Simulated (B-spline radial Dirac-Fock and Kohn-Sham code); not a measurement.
**Diagram lines of U⁴⁺**

System: uranium as U⁴⁺ in the configuration [Rn] 5f2.

Calculated with a radial finite-basis atomic code, using ΔSCF Dirac-Fock with Breit, self-energy and vacuum polarisation, finite nucleus, configuration average. A line energy is the difference of two single-hole energies; the list is a selection of electric-dipole transitions between resolved j subshells. Correlation energy is missing from these numbers.

```csv
line,energy (keV),wavelength (Å)
K-N3,114.540,0.10825
K-N2,114.309,0.10846
K-M3,111.281,0.11142
K-M2,110.402,0.11230
K-L3,98.425,0.12597
K-L2,94.643,0.13100
L1-O3,21.558,0.57512
L2-O4,20.844,0.59483
L1-N3,20.713,0.59859
L1-N2,20.481,0.60535
L2-N4,20.163,0.61491
L2-N1,19.499,0.63584
```
